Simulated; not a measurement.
A nudged elastic band was laid between two geometries of F3HSi + H (6 atoms, charge 0, multiplicity 2).

Level of theory: UKS PBE-D4/def2-SVP.

```yaml
movable_images: 7
climbing_image: yes
spring: 5.0 eV/Å²
optimiser: quadratic models (default)
start_path: through a guess of the saddle point
force_threshold: 0.05 eV/Å
iteration_limit: 60
end_points: relaxed
```

Image 0:

```xyz
6
Properties=species:S:1:pos:R:3
Si 0.000 0.000 -0.198
H 0.000 0.000 1.282
F 1.509 0.000 -0.772
F -0.754 1.307 -0.773
F -0.754 -1.307 -0.773
H 0.000 0.000 4.026
```

Image 8:

```xyz
6
Properties=species:S:1:pos:R:3
Si -0.001 -0.001 -0.338
H 0.000 0.000 2.561
F 1.519 0.000 -0.918
F -0.759 1.315 -0.920
F -0.759 -1.315 -0.925
H 0.001 0.002 3.332
```

**Question.** Which bonds break or form, and what moves?

**Answer.** Bonds broken: Si1–H2. Bonds formed: H2–H6. F3HSi + H becomes F3Si + H2.

**Question.** Give the energies along the band, and the barrier.

**Answer.** The forces met the threshold. The highest image is number 4 of 0 to 8, 0.085 eV above the first end and 0.328 eV above the last; the last end lies 0.243 eV below the first. A vibrational analysis at the climbing image gives one clearly imaginary mode, 665i cm⁻¹: a first-order saddle point.

| image | path coordinate (Å) | energy (eV) | Si1–H2 (Å) | H2–H6 (Å) |
| --- | --- | --- | --- | --- |
| 0 | 0.00 | 0.000 | 1.48 | 2.74 |
| 1 | 0.31 | 0.003 | 1.48 | 2.40 |
| 2 | 0.63 | 0.016 | 1.48 | 2.05 |
| 3 | 0.94 | 0.047 | 1.49 | 1.70 |
| 4 | 1.26 | 0.085 | 1.56 | 1.31 |
| 5 | 1.62 | -0.102 | 1.93 | 0.86 |
| 6 | 1.98 | -0.199 | 2.27 | 0.79 |
| 7 | 2.33 | -0.234 | 2.59 | 0.78 |
| 8 | 2.69 | -0.243 | 2.90 | 0.77 |

**Question.** What is the geometry of the highest image?

**Answer.** 
```xyz
6
Properties=species:S:1:pos:R:3
Si 0.000 0.000 0.017
H 0.000 0.000 1.572
F 1.511 0.000 -0.561
F -0.755 1.308 -0.561
F -0.755 -1.308 -0.561
H 0.000 0.000 2.884
```

**Question.** What are the harmonic wavenumbers there?

**Answer.** 665i, 167, 167, 279, 279, 379, 794, 877, 878, 985, 985, 1463 cm⁻¹.

Time of the run: 38 s on 2 threads of Intel(R) Xeon(R) Platinum 8559C (Emerald Rapids), with other jobs on the host, peak memory 0.15 GiB.
